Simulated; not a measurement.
Reactions of C4H10O2S, SMILES `CC(C)S(C)(=O)=O`.

Computed with an electronic-structure code on PBE0-D4/def2-TZVP structures; ΔE is electronic, products minus reactants. CBS: MP2 limit from def2 TZ/QZ plus the TZ coupled-cluster correction, frozen cores. This one scheme is used for every species, atoms too. For atomizations the MP2-based limit and the directly extrapolated one differ by several kJ/mol either way, and by 10 to 25 for some Ge, Se and Sn compounds, so smaller differences from it don't rank the levels. Functionals use def2-TZVPP. No spin–orbit coupling; open shells (•) take unrestricted orbitals. Spin–orbit coupling would lower the free atoms: a little for C, O, S. def2 core potentials past Kr. For Br, Sb outer-core shells are correlated without core-valence functions, so the limit isn't a true one: a few kJ/mol of doubt a bond, and 10 to 20 or more in all where bonds break to atoms. Scalar relativity is left out up to krypton. Each species was taken in one conformer, which may not be the lowest.

```tsv
reaction	HF/CBS(def2) (eV)	PBE-D4 (eV)
`CC(C)S(C)(=O)=O` + H₂ → `CCS(C)(=O)=O` + CH₄	-0.90	-0.62
`CC(C)S(C)(=O)=O` → 4 C• + 10 H• + 2 O• + S•	48.19	69.47
`CC(C)S(C)(=O)=O` → `CCS(C)(=O)=O` + `[CH2]` (triplet)	2.98	4.64
`CC(C)S(C)(=O)=O` + `N[Si](O)(F)F` → `CO[Si](N)(F)F` + `CCS(C)(=O)=O`	0.43	0.62
`CC(C)S(C)(=O)=O` + `[CH3][SbH][SH]` → `C[S][SbH][CH3]` + `CCS(C)(=O)=O`	0.18	0.17
`CC(C)S(C)(=O)=O` → `CCS(=O)(=O)CC`	0.00	0.02
`CC(C)S(C)(=O)=O` + `OB(O)Br` → `COB(O)Br` + `CCS(C)(=O)=O`	0.45	0.58
`CC(C)S(C)(=O)=O` → `C[CH]C`• + `C[S](=O)=O`•	2.22	2.92
`CC(C)S(C)(=O)=O` + `C[SiH](S)S` → `C[Si](C)(S)S` + `CCS(C)(=O)=O`	-0.42	-0.42
```

Task: Give the CCSD(T)/CBS values in the same order. (Best estimate.)

Result: the program gave: -0.61, 67.77, 4.60, 0.68, 0.21, 0.04, 0.63, 3.35, -0.40 eV.

Largest T1 diagnostic: 0.020, for `C[S](=O)=O`•.

Wall times of runs on species here (2 to 17 atoms): PBE-D4/def2-TZVPP single point (16 runs), 0.1 to 6.5 s each on 2 to 4 threads, plus one NVIDIA H100 GPU for 3 of the runs; PBE0-D4/def2-TZVP vibrational analysis (12 runs), 0.15 s to 4 min each on 2 to 4 threads. They ran on various AMD EPYC and Arm Neoverse processors (where recorded). Some hosts and some GPUs were shared, so the times are rough. The program was a development build.
